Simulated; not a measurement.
**A relaxation, step by step**

CH6BCl2N, singlet, PBE0-D4/def2-TZVP. Settings:

```yaml
hamiltonian: {xc: pbe0, dispersion: d4}
relax: {f_tol: 0.005, max_steps: 200}
```

Start, a step off a saddle point along its unstable mode:

```
11
angstrom
B -0.5003 -0.6135 0.1030
C 1.1146 0.3905 -0.6419
Cl -1.3821 -1.0039 -1.4304
Cl 0.3281 -1.9975 0.9280
H 0.3318 0.6142 0.0169
N -1.0944 0.3966 0.9587
H 0.9336 1.1652 -1.3764
H 1.9467 0.5615 0.0287
H 1.3070 -0.5483 -1.1851
H -1.0209 0.2471 1.9466
H -1.9641 0.7881 0.6517
```

| step | energy less the last (meV) | largest force component (eV/Å) |
| --- | --- | --- |
| 1 | 1843.0 | 2.780 |
| 2 | 1332.3 | 1.728 |
| 3 | 809.9 | 1.230 |
| 4 | 408.7 | 0.923 |
| 5 | 132.5 | 0.324 |
| 6 | 106.7 | 0.722 |
| 7 (rejected trial) | 214.1 | 1.924 |
| 8 | 33.1 | 0.279 |
| 9 | 10.2 | 0.030 |
| 10 | 2.6 | 0.066 |
| 11 (rejected trial) | 6.2 | 0.418 |
| 12 | 1.1 | 0.016 |
| 13 | 0.3 | 0.019 |
| 14 (rejected trial) | 7.1 | 0.737 |
| 15 | 0.2 | 0.004 |
| 16 (rejected trial) | 0.3 | 0.052 |
| 17 | 0.1 | 0.017 |
| 18 | 0.0 | 0.002 |
| 19 | 0.0 | 0.003 |

Step 3, positions (Å) and forces (eV/Å):

```json
{"atom": "B1", "x": "-0.703", "y": "-0.673", "z": "0.225", "Fx": "-1.230", "Fy": "-0.274", "Fz": "0.774"}
{"atom": "C2", "x": "1.306", "y": "0.433", "z": "-0.763", "Fx": "-0.019", "Fy": "0.896", "Fz": "0.390"}
{"atom": "Cl3", "x": "-1.405", "y": "-0.930", "z": "-1.418", "Fx": "0.243", "Fy": "0.041", "Fz": "0.634"}
{"atom": "Cl4", "x": "0.334", "y": "-1.943", "z": "0.980", "Fx": "-0.431", "Fy": "0.436", "Fz": "-0.296"}
{"atom": "H5", "x": "0.440", "y": "0.612", "z": "-0.063", "Fx": "1.048", "Fy": "-0.103", "Fz": "-0.801"}
{"atom": "N6", "x": "-1.305", "y": "0.316", "z": "1.078", "Fx": "0.077", "Fy": "-1.154", "Fz": "-0.539"}
{"atom": "H7", "x": "1.189", "y": "1.200", "z": "-1.534", "Fx": "0.195", "Fy": "-0.074", "Fz": "0.023"}
{"atom": "H8", "x": "2.191", "y": "0.608", "z": "-0.144", "Fx": "0.029", "Fy": "0.024", "Fz": "-0.206"}
{"atom": "H9", "x": "1.361", "y": "-0.548", "z": "-1.220", "Fx": "-0.128", "Fy": "-0.001", "Fz": "0.092"}
{"atom": "H10", "x": "-1.233", "y": "0.191", "z": "2.076", "Fx": "0.072", "Fy": "0.123", "Fz": "-0.084"}
{"atom": "H11", "x": "-2.174", "y": "0.735", "z": "0.782", "Fx": "0.145", "Fy": "0.085", "Fz": "0.013"}
```

Step 10, positions (Å) and forces (eV/Å):

| atom | x | y | z | Fx | Fy | Fz |
| --- | --- | --- | --- | --- | --- | --- |
| B1 | -1.200 | -0.987 | 0.452 | -0.015 | 0.029 | 0.024 |
| C2 | 1.693 | 0.676 | -0.940 | -0.024 | -0.041 | 0.000 |
| Cl3 | -1.722 | -1.146 | -1.222 | -0.013 | -0.010 | -0.005 |
| Cl4 | -0.033 | -2.129 | 1.109 | -0.005 | -0.014 | 0.007 |
| H5 | 0.906 | 0.974 | -0.246 | 0.022 | 0.005 | -0.014 |
| N6 | -1.704 | 0.030 | 1.246 | 0.002 | 0.014 | 0.004 |
| H7 | 1.675 | 1.333 | -1.810 | 0.002 | -0.006 | 0.001 |
| H8 | 2.660 | 0.753 | -0.444 | -0.001 | -0.004 | -0.005 |
| H9 | 1.525 | -0.354 | -1.257 | 0.017 | 0.066 | 0.015 |
| H10 | -1.428 | 0.151 | 2.206 | -0.003 | -0.014 | -0.028 |
| H11 | -2.372 | 0.700 | 0.905 | 0.018 | -0.026 | 0.001 |

Step 12, positions (Å) and forces (eV/Å):

| atom | x | y | z | Fx | Fy | Fz |
| --- | --- | --- | --- | --- | --- | --- |
| B1 | -1.215 | -1.003 | 0.457 | -0.004 | 0.003 | 0.005 |
| C2 | 1.703 | 0.690 | -0.942 | -0.005 | -0.008 | 0.000 |
| Cl3 | -1.748 | -1.171 | -1.213 | -0.005 | -0.005 | 0.000 |
| Cl4 | -0.059 | -2.154 | 1.118 | -0.004 | -0.006 | 0.002 |
| H5 | 0.926 | 1.008 | -0.247 | 0.005 | 0.004 | -0.002 |
| N6 | -1.702 | 0.027 | 1.244 | 0.002 | 0.002 | 0.000 |
| H7 | 1.691 | 1.337 | -1.819 | 0.002 | -0.001 | -0.001 |
| H8 | 2.675 | 0.757 | -0.453 | 0.002 | -0.001 | -0.001 |
| H9 | 1.518 | -0.340 | -1.246 | 0.004 | 0.016 | 0.004 |
| H10 | -1.422 | 0.150 | 2.202 | -0.001 | -0.001 | -0.007 |
| H11 | -2.366 | 0.699 | 0.900 | 0.005 | -0.004 | 0.001 |

Last step (19):

B1  (-1.235, -1.045, 0.454)
C2  (1.696, 0.719, -0.925)
Cl3  (-1.806, -1.242, -1.200)
Cl4  (-0.116, -2.224, 1.130)
H5  (0.937, 1.073, -0.228)
N6  (-1.662, 0.029, 1.216)
H7  (1.694, 1.348, -1.815)
H8  (2.675, 0.764, -0.449)
H9  (1.478, -0.311, -1.208)
H10  (-1.358, 0.170, 2.163)
H11  (-2.302, 0.719, 0.862)
(Å)

Time: 48 s of wall clock on 8 CPU threads of an Intel Xeon Platinum 8375C; the host was shared. Peak host memory: 0.63 GiB.
